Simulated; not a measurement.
Values are calculated unless marked as measured or tabulated.
Dispersion coefficients C6 (hartree bohr^6) between ground-configuration atoms and ions, from the Casimir-Polder integral (3/pi) of alpha_A(iw) alpha_B(iw). Code: a radial shooting solver on a logarithmic mesh with Libxc functionals. Model: scalar-relativistic Kohn-Sham, LDA (Slater exchange, VWN5 correlation), spin-polarised, spherical densities, finite nucleus; Fermi nuclear charge, rms radius of each element as measured or else 0.836 A^(1/3) + 0.57 fm. Response by self-consistent Sternheimer equations with the Hartree and adiabatic LDA kernel, the relativistic mass of each level held fixed and spin-orbit coupling left out. For heavy and open-shell atoms this level of theory can miss by tens of per cent.

| C6 | Hg | Tl+ | Pb2+ | Bi3+ | At5+ | Rn6+ | Fr7+ | Ra8+ |
|---|---|---|---|---|---|---|---|---|
| Hg | 327.9 |  |  |  |  |  |  |  |
| Tl+ | 223.4 | 155.7 |  |  |  |  |  |  |
| Pb2+ | 166.4 | 117.7 | 89.94 |  |  |  |  |  |
| Bi3+ | 130.2 | 93.12 | 71.73 | 57.56 |  |  |  |  |
| At5+ | 86.86 | 63.19 | 49.26 | 39.92 | 28.10 |  |  |  |
| Rn6+ | 73.03 | 53.47 | 41.89 | 34.08 | 24.13 | 20.78 |  |  |
| Fr7+ | 62.23 | 45.83 | 36.06 | 29.43 | 20.96 | 18.09 | 15.77 |  |
| Ra8+ | 53.62 | 39.69 | 31.35 | 25.67 | 18.37 | 15.88 | 13.88 | 12.23 |

Static polarisabilities (bohr^3): Hg ([Hg]) 33.76, Tl+ ([Hg]) 19.33, Pb2+ ([Hg]) 12.95, Bi3+ ([Hg]) 9.387, At5+ ([Hg]) 5.630, Rn6+ ([Hg]) 4.545, Fr7+ ([Hg]) 3.741, Ra8+ ([Hg]) 3.126. The combination rule 2 Ca Cb / ((alpha_b/alpha_a) Ca + (alpha_a/alpha_b) Cb) gives 126.6 for Hg-Bi3+, against 130.2 from the integral.

Time and hardware: 8 timed runs behind this took 2 to 2.2 s of wall time each (median 2.1 s), on one thread (processor not recorded).
